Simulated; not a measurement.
`C[SiH2][SiH](C)F` + `N=C=O` → `C[SiH](F)N=C=O` + `C[SiH3]` at 298.15 K and 1 bar (cleavage of the Si–Si bond).

Isolated molecules relaxed with PBE0-D4/def2-TZVP; ΔE leaves out vibrations. CBS: MP2 limit from def2 TZ/QZ plus the TZ coupled-cluster correction, frozen cores. This one scheme is used for every species. Each species was taken in one conformer, which may not be the lowest.

```json
{"species": "`C[SiH2][SiH](C)F`", "CCSD(T)/CBS energy (Eh)": "-759.55623", "H − E (kJ/mol)": "294.8", "S (J/(mol·K))": "389.2"}
{"species": "`N=C=O`", "CCSD(T)/CBS energy (Eh)": "-168.51995", "H − E (kJ/mol)": "67.5", "S (J/(mol·K))": "238.3"}
{"species": "`C[SiH](F)N=C=O`", "CCSD(T)/CBS energy (Eh)": "-597.38266", "H − E (kJ/mol)": "186.9", "S (J/(mol·K))": "371.8"}
{"species": "`C[SiH3]`", "CCSD(T)/CBS energy (Eh)": "-330.73916", "H − E (kJ/mol)": "173.3", "S (J/(mol·K))": "255.5"}
```

H − E and S are ideal-gas, rigid-rotor, harmonic terms from PBE0-D4/def2-TZVP, for one conformer and one mirror image of each species. 1 Eh = 2625.50 kJ/mol, R = 8.31446 J/(mol·K).

Q: By hand: ΔE, ΔH, ΔS and ΔG.

A: ΔE = (-597.38266) + (-330.73916) − (-759.55623) − (-168.51995) = -0.04564 Eh = -119.8 kJ/mol. Δ(H − E) = 186.9 + 173.3 − 294.8 − 67.5 = -2.1, so ΔH = -121.9 kJ/mol. ΔS = 371.8 + 255.5 − 389.2 − 238.3 = -0.2 J/(mol·K). ΔG = -121.9 − 298.15 × (-0.2)/1000 = -121.8 kJ/mol.

Q: By hand: the equilibrium constant, and the temperature at which ΔG would vanish if ΔH and ΔS stayed fixed.

A: log₁₀ K = −ΔG/(RT ln 10) = 21.3. ΔG = 0 at ΔH/ΔS = 609500 K, far beyond where these terms or the molecules hold.

The number of gas molecules stays the same, so ΔS is small and ΔH decides. A doubt of 5 kJ/mol in ΔE shifts log₁₀ K by 0.9 here. Other conformers and mirror images would add mixing entropy, several J/(mol·K) or more a flexible species. Modes under 60 cm⁻¹, often nearly free rotors, make the harmonic entropy too high. These are equilibria of isolated gas molecules and say nothing of rates. Largest T1 diagnostic: 0.018 (customary marks: 0.02 for closed shells, 0.045 for open ones).

Wall-clock times of runs on species here (4 to 14 atoms): PBE0-D4/def2-TZVP relaxation (4 runs), 2.9 to 67 s each; PBE0-D4/def2-TZVP vibrational analysis (4 runs), 16 s to 2.2 min each. They ran on 2 to 4 threads of AMD EPYC 9R45 or Arm Neoverse V2 (where recorded). Some hosts were shared, so the times are rough. The program was a development build.
